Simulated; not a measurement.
Reactions of `OBCCl`.

Isolated molecules relaxed with PBE0-D4/def2-TZVP; ΔE leaves out vibrations. CCSD(T)/CBS adds triple-zeta CCSD(T) − MP2 to the extrapolated MP2 energy (def2 sets, frozen cores). This one scheme is used for every species. Functionals use def2-TZVPP. Elements past krypton have def2 core potentials. For I, Te outer-core shells are correlated without core-valence functions, which leaves a few kJ/mol of doubt a bond. One conformer a species, not always the lowest. Close contacts that the SMILES don't draw, and that count in the energies: S···B 2.14 Å in `BCSBO`; Cl···B 2.17 Å in `C[SiH2]BCCl`.

| reaction | CCSD(T)/CBS(def2) (kJ/mol) |
| --- | --- |
| `OBCCl` + `BCS` → `BCSBO` + `CCl` | -88 |
| `OBCCl` + `CI` → `ClCCI` + `BO` | ? |
| `OBCCl` + `C[SiH3]` → `C[SiH2]BCCl` + H₂O | 165 |
| `OBCCl` + HCl → `ClBCCl` + H₂O | 59 |
| `OBCCl` + H₂Te → `OB[TeH]` + `CCl` | ? |
| `OBCCl` + CH₃OH → `COBCCl` + H₂O | ? |
| `OBCCl` + H₂ → `BCCl` + H₂O | 139 |
| `OBCCl` → `COBCl` | -50 |
| `OBCCl` + `[SiH3]S` → `OBCS[SiH3]` + HCl | -3 |

**Question.** Fill in the missing values. (Estimate.)

**Answer.** Computed: `OBCCl` + `CI` → `ClCCI` + `BO`: +46.8 kJ/mol; `OBCCl` + H₂Te → `OB[TeH]` + `CCl`: -33.5 kJ/mol; `OBCCl` + CH₃OH → `COBCCl` + H₂O: +2.3 kJ/mol.

Largest T1 diagnostic: 0.014, for `BO`.

Wall times of runs on species here (2 to 13 atoms): PBE0-D4/def2-TZVPP single point (21 runs), 0.05 to 6.5 s each; PBE0-D4/def2-TZVP vibrational analysis (17 runs), 0.15 s to 5.4 min each. They ran on 2 to 4 threads of various AMD EPYC, Arm Neoverse and Intel Xeon processors (where recorded). Some hosts were shared, so the times are rough. The program was a development build.
